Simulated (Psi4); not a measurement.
CF3, charge +1, singlet, at a GFN2-xTB geometry (a state made from the parent by changing its charge). Base run: Psi4 with M06-2X/STO-3G.

The Psi4 input:
```
memory 2 GB

molecule {
1 1
  F    -0.60879721    1.07665952    0.03086995
  C    -0.00000000    0.00000000    0.00000000
  F    -0.62832655   -1.06492312   -0.04390022
  F     1.23712376   -0.01173641    0.01303027
}

set basis sto-3g

energy('m06-2x')
print_variables()
```

Variants of this job, named by their change:

| change | ΔE vs base (µEh) | SCF cycles | grid points | basis functions |
|---|---|---|---|---|
| base | 0.0 | 7 | 85075 | 20 |
| dft_radial_points = 35 | 7383 | 7 | 40649 | 20 |
| scf_type = cd | 881 | 7 | 85075 | 20 |
| dft_nuclear_scheme = stratmann | -11.2 | 6 | 79897 | 20 |
| dft_spherical_points = 194 | 256 | 7 | 54657 | 20 |
| guess = sap | 0.0 | 6 | 85075 | 20 |
| scf_type = mem_df | 0.0 | 7 | 85075 | 20 |
| e_convergence = 1e-8 | 0.0 | 7 | 85075 | 20 |
| scf_type = pk | 932 | 7 | 85075 | 20 |
| d_convergence = 1e-8 | 0.0 | 9 | 85075 | 20 |
| guess = gwh | 0.0 | 8 | 85075 | 20 |
| dft_basis_tolerance = 1e-8 | 0.0 | 7 | 82884 | 20 |
| scf_type = out_of_core | 932 | 7 | 85075 | 20 |
